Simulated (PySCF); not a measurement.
C5H7F. Atoms are numbered in the order given.

```xyz
13

C     -0.3736     2.0514     0.0000
C      0.1213     0.6565     0.0000
C     -0.4202    -0.5682     0.0000
F     -1.6697    -1.0042     0.0000
C      0.8518    -1.3492     0.0000
C      1.5188     0.0621     0.0000
H     -0.0150     2.6022     0.8857
H     -1.4724     2.0812     0.0000
H     -0.0150     2.6022    -0.8857
H      1.0475    -1.9587     0.8971
H      1.0475    -1.9587    -0.8971
H      2.1231     0.2765    -0.8970
H      2.1231     0.2765     0.8970
```

Coordinates come from a PBE0-D3(BJ)/def2-SVP optimisation. This is a generated structure with no PubChem entry under its InChIKey; it may be hypothetical.

These are PBE/def2-TZVP run with PySCF values and carry that method's errors.

ESP charges are fitted to the potential on shells at 1.4 to 2.0 van der Waals radii. Atomic charges (e):

```json
[
 {"atom": "C1", "Mulliken": "?", "meta-Löwdin": "-0.36", "Löwdin": "-0.28", "ESP fit": "-0.74"},
 {"atom": "C2", "Mulliken": "-0.09", "meta-Löwdin": "-0.05", "Löwdin": "-0.18", "ESP fit": "0.24"},
 {"atom": "C3", "Mulliken": "0.14", "meta-Löwdin": "0.24", "Löwdin": "-0.30", "ESP fit": "0.13"},
 {"atom": "F4", "Mulliken": "?", "meta-Löwdin": "-0.23", "Löwdin": "0.22", "ESP fit": "-0.15"},
 {"atom": "C5", "Mulliken": "-0.16", "meta-Löwdin": "-0.23", "Löwdin": "-0.20", "ESP fit": "-0.28"},
 {"atom": "C6", "Mulliken": "?", "meta-Löwdin": "-0.20", "Löwdin": "-0.19", "ESP fit": "-0.23"},
 {"atom": "H7", "Mulliken": "0.13", "meta-Löwdin": "0.13", "Löwdin": "0.13", "ESP fit": "0.20"},
 {"atom": "H8", "Mulliken": "0.13", "meta-Löwdin": "0.13", "Löwdin": "0.14", "ESP fit": "0.20"},
 {"atom": "H9", "Mulliken": "0.13", "meta-Löwdin": "0.13", "Löwdin": "0.13", "ESP fit": "0.20"},
 {"atom": "H10", "Mulliken": "0.09", "meta-Löwdin": "0.12", "Löwdin": "0.13", "ESP fit": "0.12"},
 {"atom": "H11", "Mulliken": "0.09", "meta-Löwdin": "0.12", "Löwdin": "0.13", "ESP fit": "0.12"},
 {"atom": "H12", "Mulliken": "?", "meta-Löwdin": "0.11", "Löwdin": "0.13", "ESP fit": "0.09"},
 {"atom": "H13", "Mulliken": "?", "meta-Löwdin": "0.11", "Löwdin": "0.13", "ESP fit": "0.09"}
]
```

What belongs in the gaps? (Estimate from the structure and the level; the computed values follow.)


- C1, Mulliken: -0.36
- F4, Mulliken: -0.15
- C6, Mulliken: -0.12
- H12, Mulliken: 0.09
- H13, Mulliken: 0.09

Give the Mayer and Wiberg (Löwdin basis) orders of the bonds. (The exact figures need the calculation; the answer reports its results.)


```csv
bond,Mayer,Wiberg
C1–C2,0.95,1.31
C2–C3,1.71,1.76
C3–F4,1.15,1.81
C3–C5,1.14,1.19
C2–C6,1.03,1.12
C5–C6,1.09,1.12
C1–H7,0.96,0.88
C1–H8,0.97,0.89
C1–H9,0.96,0.88
C5–H10,0.91,0.86
C5–H11,0.91,0.86
C6–H12,0.91,0.86
C6–H13,0.91,0.86
```
